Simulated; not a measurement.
Reaction (substitution at a C–Si bond): `C[SiH2]C(=N)N` + H₂Te → `N=C(N)[TeH]` + `C[SiH3]`

Calculated with an electronic-structure code (gas phase, PBE0-D4/def2-TZVP geometries, no zero-point term in ΔE). CCSD(T)/CBS is the MP2 limit (def2-TZVPP, def2-QZVPP) plus CCSD(T) − MP2 in def2-TZVPP, frozen cores. This one scheme is used for every species. DFT in def2-TZVPP. def2 core potentials past Kr. For Te outer-core shells are correlated without core-valence functions, which leaves a few kJ/mol of doubt a bond. One conformer a species, not always the lowest.

CCSD(T)/CBS gives +0.11 eV.

Q: Another level gave +0.05 eV. Which?
A. ωB97M-V/def2-TZVPP
B. PBE/def2-TZVPP
C. PBE0/def2-TZVPP
D. HF/def2-TZVPP

A: B. PBE 0.05, PBE0 0.12, HF/def2-TZVPP 0.24, ωB97M-V 0.19 eV.

Largest T1 diagnostic among the species: 0.014.

In def2-TZVPP, CCSD(T) changes the Hartree–Fock value by −0.11 eV (the triples alone add −0.04 eV) and MP2 changes it by −0.18 eV. From PBE to PBE0 (25 % exact exchange), in def2-TZVPP and without D4, ΔE moves by +0.07 eV.

CCSD(T)/CBS has its own doubt, a few kJ/mol and more with outer-core shells, so smaller differences from it don't rank the levels.

Wall-clock times of runs on species here (3 to 13 atoms): PBE0-D4/def2-TZVPP single point (4 runs), 0.25 to 3.1 s each; CCSD(T)/def2-TZVPP single point (4 runs), 0.75 s to 3.7 min each. They ran on 2 to 4 threads of Arm Neoverse V1 or Arm Neoverse V2 (where recorded). Some hosts were shared with other jobs. The program was a development build.
